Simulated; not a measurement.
C$_{2}$HCl$_{3}$, charge +1, doublet, geometry from GFN2-xTB (a state made from the parent by changing its charge; the spin is typed, not shown lowest); R2SCAN/6-31G** run with an electronic-structure code.

A correct input:

Here is a job for the program.
Input:
```yaml
crystal:
  periodic: [false, false, false]
  atoms:
    - {symbol: Cl, position_ang: [2.15148935, 0.62998113, -0.02558626]}
    - {symbol: C, position_ang: [0.98845082, -0.54508665, -0.03437003]}
    - {symbol: C, position_ang: [-0.37410702, -0.27292460, 0.00002144]}
    - {symbol: Cl, position_ang: [-0.97112034, 1.30174215, 0.05453144]}
    - {symbol: Cl, position_ang: [-1.47493071, -1.55003980, -0.01276133]}
    - {symbol: H, position_ang: [1.32148615, -1.58055169, -0.06903390]}
basis:
  gaussian:
    orbitals: 6-31G__.json
hamiltonian:
  xc: r2scan
total_charge: 1
magnetization: {spin_polarized: true, initial_magnetization: 1}
```
The basis file holds 6-31G** in the JSON format of the Basis Set Exchange.

It converges to -1456.86152 Eh.

Edit:
```diff
   xc: r2scan
-total_charge: 1
+total_charge: 2
 magnetization: {spin_polarized: true, initial_magnetization: 1}
```

### Question
Predict the outcome of the edited job.

### Answer
The charge was typed as 2. The program stops before any SCF cycle: `Error: a molecule whose nuclei and cores have a total charge of 64 cannot have a net charge of 2 together with 1 unpaired electrons`.

Edit:
```diff
 total_charge: 1
-magnetization: {spin_polarized: true, initial_magnetization: 1}
+magnetization: {spin_polarized: true, initial_magnetization: 2}
```

### Question
Predict the outcome of the edited job.

### Answer
initial_magnetization was given the multiplicity, not the unpaired electrons. The program stops before any SCF cycle: `Error: a molecule whose nuclei and cores have a total charge of 64 cannot have a net charge of 1 together with 2 unpaired electrons`.

Edit:
```diff
   xc: r2scan
-total_charge: 1
+total_charge: 1.5
 magnetization: {spin_polarized: true, initial_magnetization: 1}
```

### Question
What does the program do after this edit?

### Answer
The charge isn't a whole number. The program stops before any SCF cycle: `Error: invalid value for 'total_charge': a molecule in open space takes a whole number`.
